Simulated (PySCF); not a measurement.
Isomers of [C8H9]+ (charge +1). Computed with PySCF, PBE0-D3(BJ)/def2-SVP geometry optimisation, gas phase. One conformer each; no zero-point energy, no entropy. No frequencies were run at this level. Point groups hold within 0.08 Å.

Task: Rank from lowest to highest electronic energy at this level (kJ/mol).
A. `[CH3:1][CH+:2][c:3]1[cH:4][cH:5][cH:6][cH:7][cH:8]1` (charge +1) with C1–C2–C3–C4 0°
B. `[CH2+]c1ccccc1C`

Result: A (0.0), B (28.7).

```json
{"SMILES": "C[CH+]c1ccccc1", "E (Eh)": "-309.40310", "E rel (kJ/mol)": "0.0", "dipole about centre of mass (D)": "2.20", "point group": "Cs", "A, B, C (MHz)": "4923, 1503, 1160"}
{"SMILES": "[CH2+]c1ccccc1C", "E (Eh)": "-309.39215", "E rel (kJ/mol)": "28.7", "dipole about centre of mass (D)": "1.62", "point group": "Cs", "A, B, C (MHz)": "3205, 2253, 1334"}
```

Of two timed runs behind this (PBE0-D3(BJ)/def2-SVP geometry optimisation; inputs of 17 atoms), the shorter took 65 s of wall time and the longer 1.8 min, on one thread (processor not recorded).
